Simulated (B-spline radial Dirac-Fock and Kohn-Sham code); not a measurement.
**The N5-O23O23 Auger spectrum of At⁷⁺**

System: the At⁷⁺ ion, configuration [Xe] 4f14 5d10, inside a Watson sphere of charge -7 and radius 3 Å (a model of the Madelung potential; inside it an electron's potential energy is raised by 33.6 eV).

The computed values come from an atomic code on a B-spline grid: Dirac-Fock ΔSCF + Breit + QED. The two-hole levels come from diagonalising the Coulomb interaction among the jj configurations; intensities are independent-particle Coulomb rates. Kinetic energies are from the vacuum level. Correlation and solid-state effects are left out.

| kinetic energy (eV) | J | leading jj holes (weight) | leading LS term (weight) |
| --- | --- | --- | --- |
| 124.8 | 0 | O2O2 (0.99) | ³P0 (0.60) |
| 156.5 | 2 | O2O3 (1.00) | ¹D2 (0.71) |
| 159.0 | 1 | O2O3 (1.00) | ³P1 (1.00) |
| 184.1 | 0 | O3O3 (0.99) | ¹S0 (0.60) |
| 188.7 | 2 | O3O3 (1.00) | ³P2 (0.71) |

The intensity is shared as follows: 156.5 eV 74.0 %, 188.7 eV 20.2 %, 124.8 eV 4.7 %, 159.0 eV 1.0 %, 184.1 eV 0.1 %.

The strongest line, by its leading LS label ¹D2, lies at 156.5 eV. The mean weight of the leading component is 1.00 in jj and 0.73 in LS coupling, so jj labels describe these levels better.
